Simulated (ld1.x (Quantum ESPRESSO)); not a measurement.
# Reading a pseudo-wave (Md)

Columns: radius, all-electron u(r) and pseudo u(r) of the 6p shell (level -54.21 eV) of mendelevium in the configuration [Xe] 4f14 5d10 5f12 6s2 6p6 6d0 7s0 7p0; LDA (PZ), scalar-relativistic, TM scheme, ld1.x (Quantum ESPRESSO) 7.5.

| r (bohr) | all-electron | pseudo |
| --- | --- | --- |
| 0.168 | 0.1309 | 0.0230 |
| 0.335 | 0.0108 | 0.0915 |
| 0.503 | -0.5029 | 0.2056 |
| 0.670 | -0.2329 | 0.3608 |
| 0.838 | 0.2840 | 0.5465 |
| 1.005 | 0.6826 | 0.7324 |
| 1.172 | 0.8958 | 0.8773 |
| 1.340 | 0.9601 | 0.9441 |
| 1.508 | 0.9285 | 0.9247 |
| 1.675 | 0.8454 | 0.8452 |
| 1.842 | 0.7399 | 0.7399 |
| 2.010 | 0.6290 | 0.6290 |
| 2.178 | 0.5236 | 0.5236 |
| 2.345 | 0.4293 | 0.4293 |
| 2.512 | 0.3474 | 0.3474 |
| 2.680 | 0.2778 | 0.2778 |
| 2.848 | 0.2201 | 0.2201 |
| 3.015 | 0.1734 | 0.1734 |
| 3.182 | 0.1356 | 0.1356 |
| 3.350 | 0.1053 | 0.1053 |
| 3.518 | 0.0814 | 0.0814 |
| 3.685 | 0.0627 | 0.0627 |
| 3.852 | 0.0481 | 0.0481 |
| 4.020 | 0.0368 | 0.0368 |
| 4.188 | 0.0280 | 0.0280 |
| 4.355 | 0.0213 | 0.0213 |

(1) How many radial nodes do the two functions have?

(2) At about which radius was the pseudo-wave matched?

(3) Is the pseudo-wave norm-conserving?

Answers

(1) The all-electron 6p function has n − l − 1 = 4 (the table is too coarse to show those close to the nucleus); the pseudo-wave has 0, since the states of the same l below it are removed with the core.

(2) 1.85 bohr. The columns agree to 0.0005 from 1.68 bohr on; several derivatives are matched, so the curves merge somewhat inside the radius.

(3) Yes: the TM scheme keeps the norm inside the radius equal to the all-electron one, which fixes the energy derivative of the logarithmic derivative at the level.

The run behind this took 6 s of wall time on one thread (processor not recorded).
